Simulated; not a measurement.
One change: `C=[CH][Al]([OH])[OH]` becomes `[OH][AlH][OH]`.

PBE0-D4/def2-TZVP geometries, multiplicity 1. Each molecule was computed in one conformer, which needn't be the lowest.

```tsv
property	`C=[CH][Al]([OH])[OH]`
size of the dipole moment (ωB97M-V/def2-TZVPP) / D	1.42
HOMO energy (PBE/def2-TZVPP) / eV	-6.95
LUMO energy (PBE0/def2-TZVPP) / eV	-0.81
size of the dipole moment (PBE/def2-TZVPP) / D	1.34
HOMO–LUMO gap (PBE0/def2-TZVPP) / eV	7.28
HOMO–LUMO gap (ωB97M-V/def2-TZVPP) / eV	11.51
```

Question: Give the same properties after the change, and the shifts. (Best estimate.)

Answer: the program gave:
```json
{"property": "size of the dipole moment (ωB97M-V/def2-TZVPP) / D", "`[OH][AlH][OH]`": "2.43", "shift": "1.01"}
{"property": "HOMO energy (PBE/def2-TZVPP) / eV", "`[OH][AlH][OH]`": "-7.38", "shift": "-0.43"}
{"property": "LUMO energy (PBE0/def2-TZVPP) / eV", "`[OH][AlH][OH]`": "-0.12", "shift": "0.69"}
{"property": "size of the dipole moment (PBE/def2-TZVPP) / D", "`[OH][AlH][OH]`": "2.35", "shift": "1.01"}
{"property": "HOMO–LUMO gap (PBE0/def2-TZVPP) / eV", "`[OH][AlH][OH]`": "8.96", "shift": "1.68"}
{"property": "HOMO–LUMO gap (ωB97M-V/def2-TZVPP) / eV", "`[OH][AlH][OH]`": "12.97", "shift": "1.46"}
```

With PBE0 the HOMO falls by 0.99 eV and the LUMO rises by 0.69 eV, so the gap widens by about 1.68 eV. PBE moves the HOMO by -0.43 eV and ωB97M-V by -1.23 eV. Dipoles are sizes alone; their direction can turn.

Positive LUMOs are unbound, so they and the gaps depend on the basis.

Wall times of runs on species here (6 to 10 atoms): B97M-V/def2-TZVPP single point, 1.1 s; PBE0-D4/def2-TZVPP single point (2 runs), 0.45 to 2.5 s each; wB97M-V/def2-TZVPP single point (2 runs), 1.4 to 10 s each; PBE0-D4/def2-TZVP vibrational analysis, 11 s; PBE0-D4/def2-TZVP relaxation (2 runs), 2.6 to 22 s each. They ran on 4 threads of Arm Neoverse V1 or Intel Xeon 6975P-C. The hosts were shared, so the times are rough. The program was a development build.
